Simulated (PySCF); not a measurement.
PySCF input file for C2HCl2, SMILES ClC=[C]Cl (connectivity only; charge and spin as stated), charge +1, multiplicity 1, B3LYP/def2-TZVPD. Geometry optimised at PBE0-D3(BJ)/def2-SVP. The spin state was assumed, not searched. The isomer is the one that the SMILES or the coordinates give; other isomers of the formula were not compared.

```python
import numpy as np
from pyscf import gto, scf, dft, lo
from pyscf.data import radii
from pyscf.prop.polarizability import rks as pol

mol = gto.M(
    atom='''
    Cl   -0.18715544   -2.05997283   -0.00000000
    C     0.30916366   -0.58088727    0.00000000
    C     0.73535874    0.64641950   -0.00000000
    Cl   -0.28929312    1.99003248   -0.00000000
    H     1.83249124    0.79579258   -0.00000000
    ''',
    basis='def2-TZVPD',
    charge=1,
    spin=0,
    symmetry=True,
    max_memory=1600,
    verbose=4,
)
mf = dft.RKS(mol, xc='b3lyp').density_fit(auxbasis='def2-universal-jkfit')
mf.grids.level = 3
mf.conv_tol = 1e-10
mf.max_cycle = 100
mf.kernel()
mf.analyze()

# [left out here: the lines that compute and print the populations, bond orders and multipoles]
```

Program output:

```
PySCF version 2.14.0

[INPUT] verbose = 4
[INPUT] num. atoms = 5
[INPUT] num. electrons = 46
[INPUT] charge = 1
[INPUT] spin (= nelec alpha-beta = 2S) = 0
[INPUT] symmetry True subgroup None
[INPUT] Mole.unit = angstrom
[INPUT] Symbol           X                Y                Z      unit          X                Y                Z       unit  Magmom
[INPUT]  1 Cl    -0.187155440000  -2.059972830000   0.000000000000 AA   -0.353672524322  -3.892784472745   0.000000000000 Bohr   0.0
[INPUT]  2 C      0.309163660000  -0.580887270000   0.000000000000 AA    0.584234645068  -1.097717849546   0.000000000000 Bohr   0.0
[INPUT]  3 C      0.735358740000   0.646419500000   0.000000000000 AA    1.389626621905   1.221555816578   0.000000000000 Bohr   0.0
[INPUT]  4 Cl    -0.289293120000   1.990032480000   0.000000000000 AA   -0.546684766521   3.760616366189   0.000000000000 Bohr   0.0
[INPUT]  5 H      1.832491240000   0.795792580000   0.000000000000 AA    3.462906569265   1.503830028161   0.000000000000 Bohr   0.0

nuclear repulsion = 168.958782784465
point group symmetry = Cs
symmetry origin: [4.82483261e-09 4.02069347e-10 0.00000000e+00]
symmetry axis x: [1.00000000e+00 1.68815775e-10 0.00000000e+00]
symmetry axis y: [-1.68815775e-10  1.00000000e+00  0.00000000e+00]
symmetry axis z: [0. 0. 1.]
num. orbitals of irrep A' = 119
num. orbitals of irrep A" = 56
number of shells = 63
number of NR pGTOs = 259
number of NR cGTOs = 175
basis = def2-TZVPD
ecp = {}


******** <class 'pyscf.df.df_jk.DFSymAdaptedRKS'> ********
method = DFSymAdaptedRKS
initial guess = minao
damping factor = 0
level_shift factor = 0
DIIS = <class 'pyscf.scf.diis.CDIIS'>
diis_start_cycle = 1
diis_space = 8
diis_damp = 0
SCF conv_tol = 1e-10
SCF conv_tol_grad = None
SCF max_cycles = 100
direct_scf = False
XC library pyscf.dft.libxc version 7.1.2
    S. Lehtola, C. Steigemann, M. J. T. Oliveira, and M. A. L. Marques,  SoftwareX 7, 1–5 (2018)
XC functionals = b3lyp
    P. J. Stephens, F. J. Devlin, C. F. Chabalowski, and M. J. Frisch,  J. Phys. Chem. 98, 11623 (1994)
radial grids:
    Treutler-Ahlrichs [JCP 102, 346 (1995); DOI:10.1063/1.469408] (M4) radial grids

becke partition: Becke, JCP 88, 2547 (1988); DOI:10.1063/1.454033
pruning grids: <function nwchem_prune>
grids dens level: 3
symmetrized grids: True
atomic radii adjust function: <function treutler_atomic_radii_adjust>
small_rho_cutoff = 0
Freeze 0 electrons in irreps []
    46 free electrons in irreps A' A"
Set gradient conv threshold to 1e-05
Initial guess from minao.
tot grids = 75808
******** <class 'pyscf.df.df.DF'> ********
auxbasis = def2-universal-jkfit
init E= -997.871333133703
HOMO (A") = -0.26538489150032  LUMO (A') = -0.168048314009933  gap/eV = 2.64866
cycle= 1 E= -996.821439434916  delta_E= 1.05  |g|= 0.407  |ddm|= 2.28
HOMO (A') = -0.503297661976997  LUMO (A') = -0.47769014772061  gap/eV = 0.69682
cycle= 2 E= -996.642352416408  delta_E= 0.179  |g|= 0.918  |ddm|= 1.16
HOMO (A") = -0.511739971794205  LUMO (A') = -0.400942298388355  gap/eV = 3.01496
cycle= 3 E= -996.874652314228  delta_E= -0.232  |g|= 0.0923  |ddm|= 0.758
HOMO (A") = -0.498074139704693  LUMO (A') = -0.386714996760922  gap/eV = 3.03024
cycle= 4 E= -996.875990193409  delta_E= -0.00134  |g|= 0.0337  |ddm|= 0.138
HOMO (A") = -0.498802374499888  LUMO (A') = -0.384593590181407  gap/eV = 3.10778
cycle= 5 E= -996.876211666238  delta_E= -0.000221  |g|= 0.00908  |ddm|= 0.0322
HOMO (A") = -0.499481573906262  LUMO (A') = -0.384696517011466  gap/eV = 3.12346
cycle= 6 E= -996.876234233929  delta_E= -2.26e-05  |g|= 0.00369  |ddm|= 0.0124
HOMO (A") = -0.499333796886949  LUMO (A') = -0.384559581394409  gap/eV = 3.12317
cycle= 7 E= -996.876237600411  delta_E= -3.37e-06  |g|= 0.00124  |ddm|= 0.00385
HOMO (A") = -0.499329391511546  LUMO (A') = -0.384551745613582  gap/eV = 3.12326
cycle= 8 E= -996.876237951106  delta_E= -3.51e-07  |g|= 0.000344  |ddm|= 0.00111
HOMO (A") = -0.499326742776589  LUMO (A') = -0.384545858200347  gap/eV = 3.12335
cycle= 9 E= -996.876237981611  delta_E= -3.05e-08  |g|= 0.000118  |ddm|= 0.000387
HOMO (A") = -0.499322586976408  LUMO (A') = -0.384544906744409  gap/eV = 3.12326
cycle= 10 E= -996.876237985192  delta_E= -3.58e-09  |g|= 2.57e-05  |ddm|= 0.000242
HOMO (A") = -0.499323192742514  LUMO (A') = -0.3845434870797  gap/eV = 3.12331
cycle= 11 E= -996.876237985428  delta_E= -2.36e-10  |g|= 5.8e-06  |ddm|= 4e-05
HOMO (A") = -0.499322958015563  LUMO (A') = -0.384542787474047  gap/eV = 3.12333
cycle= 12 E= -996.876237985438  delta_E= -9.78e-12  |g|= 2.7e-06  |ddm|= 1.61e-05
HOMO (A") = -0.49932321325965  LUMO (A') = -0.384543702300846  gap/eV = 3.12331
Extra cycle  E= -996.876237985432  delta_E= 5.91e-12  |g|= 5.03e-06  |ddm|= 6.73e-06
converged SCF energy = -996.876237985432
**** SCF Summaries ****
Total Energy =                        -996.876237985431885
Nuclear Repulsion Energy =             168.958782784465171
One-electron Energy =                -1697.384610633669581
[...]
MO #168 (A' #112), energy= 10.6823316333201 occ= 0
MO #169 (A' #113), energy= 10.7771410274389 occ= 0
MO #170 (A' #114), energy= 11.0932689876369 occ= 0
MO #171 (A' #115), energy= 11.2076779207214 occ= 0
MO #172 (A' #116), energy= 22.1147351356206 occ= 0
MO #173 (A' #117), energy= 22.5324711125557 occ= 0
MO #174 (A' #118), energy= 26.0247199695594 occ= 0
MO #175 (A' #119), energy= 26.838135239539 occ= 0
 ** Mulliken pop on meta-lowdin orthogonal AOs  **
 ** Mulliken pop  **
pop of  0 Cl 1s           1.99999
pop of  0 Cl 2s           1.99967
pop of  0 Cl 3s           1.80045
pop of  0 Cl 4s           0.00538
pop of  0 Cl 5s           0.00104
pop of  0 Cl 6s           0.00062
pop of  0 Cl 2px          1.99991
pop of  0 Cl 2py          1.99989
pop of  0 Cl 2pz          1.99993
pop of  0 Cl 3px          1.53847
pop of  0 Cl 3py          1.19415
pop of  0 Cl 3pz          1.87976
pop of  0 Cl 4px          0.00780
pop of  0 Cl 4py          0.01192
pop of  0 Cl 4pz          0.00778
pop of  0 Cl 5px          0.00030
pop of  0 Cl 5py          0.00195
pop of  0 Cl 5pz          0.00020
pop of  0 Cl 6px          0.00006
pop of  0 Cl 6py          0.00017
pop of  0 Cl 6pz          0.00013
pop of  0 Cl 7px          0.00003
pop of  0 Cl 7py          0.00010
pop of  0 Cl 7pz          0.00002
pop of  0 Cl 3dxy         0.00930
pop of  0 Cl 3dyz         0.00838
pop of  0 Cl 3dz^2        0.00415
pop of  0 Cl 3dxz         0.00101
pop of  0 Cl 3dx2-y2      0.01037
pop of  0 Cl 4dxy         0.00022
pop of  0 Cl 4dyz         0.00036
pop of  0 Cl 4dz^2        0.00004
pop of  0 Cl 4dxz         0.00004
pop of  0 Cl 4dx2-y2      0.00015
pop of  0 Cl 5dxy         0.00050
pop of  0 Cl 5dyz         0.00015
pop of  0 Cl 5dz^2        0.00031
pop of  0 Cl 5dxz         0.00003
pop of  0 Cl 5dx2-y2      0.00070
pop of  0 Cl 4f-3         0.00037
pop of  0 Cl 4f-2         0.00007
pop of  0 Cl 4f-1         0.00040
pop of  0 Cl 4f+0         0.00022
pop of  0 Cl 4f+1         0.00010
pop of  0 Cl 4f+2         0.00012
pop of  0 Cl 4f+3         0.00044
pop of  1 C 1s            1.99989
pop of  1 C 2s            1.00013
pop of  1 C 3s            0.00933
pop of  1 C 4s            0.00104
pop of  1 C 5s            0.00077
pop of  1 C 6s            0.00049
pop of  1 C 2px           0.57052
pop of  1 C 2py           0.99195
pop of  1 C 2pz           1.22001
pop of  1 C 3px           0.00460
pop of  1 C 3py           0.00672
pop of  1 C 3pz           0.00307
pop of  1 C 4px           0.00082
pop of  1 C 4py           0.00143
pop of  1 C 4pz           0.00068
pop of  1 C 3dxy          0.00302
pop of  1 C 3dyz          0.00167
pop of  1 C 3dz^2         0.00208
pop of  1 C 3dxz          0.00035
pop of  1 C 3dx2-y2       0.00357
pop of  1 C 4dxy          0.00088
pop of  1 C 4dyz          0.00064
pop of  1 C 4dz^2         0.00013
pop of  1 C 4dxz          0.00014
pop of  1 C 4dx2-y2       0.00044
pop of  1 C 5dxy          0.00180
pop of  1 C 5dyz          0.00139
pop of  1 C 5dz^2         0.00020
pop of  1 C 5dxz          0.00016
pop of  1 C 5dx2-y2       0.00113
pop of  1 C 4f-3          0.00202
pop of  1 C 4f-2          0.00061
pop of  1 C 4f-1          0.00205
pop of  1 C 4f+0          0.00113
pop of  1 C 4f+1          0.00035
pop of  1 C 4f+2          0.00088
pop of  1 C 4f+3          0.00268
pop of  2 C 1s            1.99989
pop of  2 C 2s            0.99623
pop of  2 C 3s            0.00594
pop of  2 C 4s            0.00236
pop of  2 C 5s            0.00064
pop of  2 C 6s            0.00041
pop of  2 C 2px           1.09783
pop of  2 C 2py           0.97466
pop of  2 C 2pz           0.98021
pop of  2 C 3px           0.00534
pop of  2 C 3py           0.00639
pop of  2 C 3pz           0.00208
pop of  2 C 4px           0.00139
pop of  2 C 4py           0.00288
pop of  2 C 4pz           0.00043
pop of  2 C 3dxy          0.00290
pop of  2 C 3dyz          0.00254
pop of  2 C 3dz^2         0.00351
pop of  2 C 3dxz          0.00107
pop of  2 C 3dx2-y2       0.00283
pop of  2 C 4dxy          0.00034
pop of  2 C 4dyz          0.00031
pop of  2 C 4dz^2         0.00017
pop of  2 C 4dxz          0.00007
pop of  2 C 4dx2-y2       0.00057
pop of  2 C 5dxy          0.00037
pop of  2 C 5dyz          0.00047
pop of  2 C 5dz^2         0.00030
pop of  2 C 5dxz          0.00042
pop of  2 C 5dx2-y2       0.00084
pop of  2 C 4f-3          0.00049
pop of  2 C 4f-2          0.00008
pop of  2 C 4f-1          0.00085
pop of  2 C 4f+0          0.00069
pop of  2 C 4f+1          0.00105
pop of  2 C 4f+2          0.00005
pop of  2 C 4f+3          0.00176
pop of  3 Cl 1s           1.99999
pop of  3 Cl 2s           1.99967
pop of  3 Cl 3s           1.85822
pop of  3 Cl 4s           0.00325
pop of  3 Cl 5s           0.00066
pop of  3 Cl 6s           0.00039
pop of  3 Cl 2px          1.99991
pop of  3 Cl 2py          1.99989
pop of  3 Cl 2pz          1.99992
pop of  3 Cl 3px          1.65715
pop of  3 Cl 3py          1.37430
pop of  3 Cl 3pz          1.87174
pop of  3 Cl 4px          0.00585
pop of  3 Cl 4py          0.00631
pop of  3 Cl 4pz          0.00315
pop of  3 Cl 5px          0.00052
pop of  3 Cl 5py          0.00087
pop of  3 Cl 5pz          0.00020
pop of  3 Cl 6px          0.00022
pop of  3 Cl 6py          0.00041
pop of  3 Cl 6pz          0.00021
pop of  3 Cl 7px          0.00007
pop of  3 Cl 7py          0.00019
pop of  3 Cl 7pz          0.00003
pop of  3 Cl 3dxy         0.00877
pop of  3 Cl 3dyz         0.00412
pop of  3 Cl 3dz^2        0.00337
pop of  3 Cl 3dxz         0.00171
pop of  3 Cl 3dx2-y2      0.00360
pop of  3 Cl 4dxy         0.00020
pop of  3 Cl 4dyz         0.00019
pop of  3 Cl 4dz^2        0.00003
pop of  3 Cl 4dxz         0.00014
pop of  3 Cl 4dx2-y2      0.00127
pop of  3 Cl 5dxy         0.00052
pop of  3 Cl 5dyz         0.00015
pop of  3 Cl 5dz^2        0.00020
pop of  3 Cl 5dxz         0.00002
pop of  3 Cl 5dx2-y2      0.00030
pop of  3 Cl 4f-3         0.00026
pop of  3 Cl 4f-2         0.00019
pop of  3 Cl 4f-1         0.00020
pop of  3 Cl 4f+0         0.00013
pop of  3 Cl 4f+1         0.00011
pop of  3 Cl 4f+2         0.00003
pop of  3 Cl 4f+3         0.00040
pop of  4 H 1s            0.74951
pop of  4 H 2s            0.00757
pop of  4 H 3s            0.00401
pop of  4 H 2px           0.00136
pop of  4 H 2py           0.00130
pop of  4 H 2pz           0.00022
pop of  4 H 3px           0.00067
pop of  4 H 3py           0.00149
pop of  4 H 3pz           0.00054
 [note: PySCF takes these on meta-Lowdin orbitals]
 ** Mulliken atomic charges  **
charge of    0Cl =      0.51285
charge of    1C =      0.16121
charge of    2C =     -0.09835
charge of    3Cl =      0.19096
charge of    4H =      0.23333

WARN: System has nonzero charge 1; the dipole moment is origin-dependent.
Location of origin: [0. 0. 0.]

Dipole moment(X, Y, Z, Debye):  1.41047, -2.51036,  0.00000
Mulliken charges [1.007e-01 4.483e-01 7.990e-02 2.000e-04 3.709e-01] spin [0. 0. 0. 0. 0.]
lowdin charges [ 1.0931 -0.499  -0.551   0.8175  0.1394] spin [0. 0. 0. 0. 0.]
meta_lowdin charges [ 0.5128  0.1612 -0.0984  0.191   0.2333] spin [0. 0. 0. 0. 0.]
IAO charges [ 0.5402  0.1362 -0.1553  0.2091  0.2698] spin [0. 0. 0. 0. 0.]
bond order Cl1-C2: Mayer 1.507, Wiberg (Lowdin) 2.805
bond order Cl1-C3: Mayer -0.041, Wiberg (Lowdin) 0.423
bond order C2-C3: Mayer 1.687, Wiberg (Lowdin) 2.160
bond order Cl1-Cl4: Mayer 0.051, Wiberg (Lowdin) 0.110
bond order C2-Cl4: Mayer 0.123, Wiberg (Lowdin) 0.497
bond order C3-Cl4: Mayer 1.032, Wiberg (Lowdin) 2.287
bond order C2-H5: Mayer -0.011, Wiberg (Lowdin) 0.258
bond order C3-H5: Mayer 0.804, Wiberg (Lowdin) 0.793
bond order Cl4-H5: Mayer -0.018, Wiberg (Lowdin) 0.161
dipole / D [ 1.4105 -2.5104  0.    ] traceless quadrupole (Buckingham) / D A [[ -2.8654   2.166    0.    ]
 [  2.166   15.0551   0.    ]
 [  0.       0.     -12.1897]]
ESP charges [ 0.5083  0.1734 -0.3225  0.2769  0.3638]
Isotropic polarizability 49.6596814659
Polarizability anisotropy 47.1459382349
```

The run converged.
